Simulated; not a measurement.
`C[SiH2][O][ZnH]` + `CBOC` → `CO[BH][ZnH]` + `CO[SiH2]C`  (redistribution)

Computed with an electronic-structure code on PBE0-D4/def2-TZVP structures; ΔE is electronic, products minus reactants. CBS: MP2 limit from def2 TZ/QZ plus the TZ coupled-cluster correction, frozen cores. DFT in def2-TZVPP. Scalar relativity is left out up to krypton. Each species was taken in one conformer, which may not be the lowest.

```csv
level,ΔE (eV)
PBE-D4,2.02
B97M-V,2.24
BLYP,2.07
HF/CBS(def2),2.32
```

Task: What does CCSD(T)/CBS give? (Best estimate.)

Result: the program gave: +2.24 eV. The listed levels differ from it by -0.22, 0.00, -0.17, 0.08 eV.

Largest T1 diagnostic among the species: 0.016.

At CCSD(T), def2-SVP lies −0.04 eV from the extrapolated value and def2-TZVPP −0.03 eV. From BLYP to BHLYP (50 % exact exchange), in def2-TZVPP and without D4, ΔE moves by +0.15 eV. Leaving LDA and LC-ωPBE aside and taking each functional with its dispersion term where it has one, the values, not all of them listed here, spread over 0.26 eV, from revPBE-D4 to PBE-QIDH. LDA lies +0.05 eV from PBE without D4.

Wall times of runs on species here: PBE0-D4/def2-TZVP vibrational analysis (4 runs), 85 s to 2.5 min each. They ran on 2 to 4 threads of AMD EPYC 7R13 or Arm Neoverse V2 (where recorded), plus one NVIDIA H100 GPU for one of the runs. Some shared hosts and GPUs; development build.
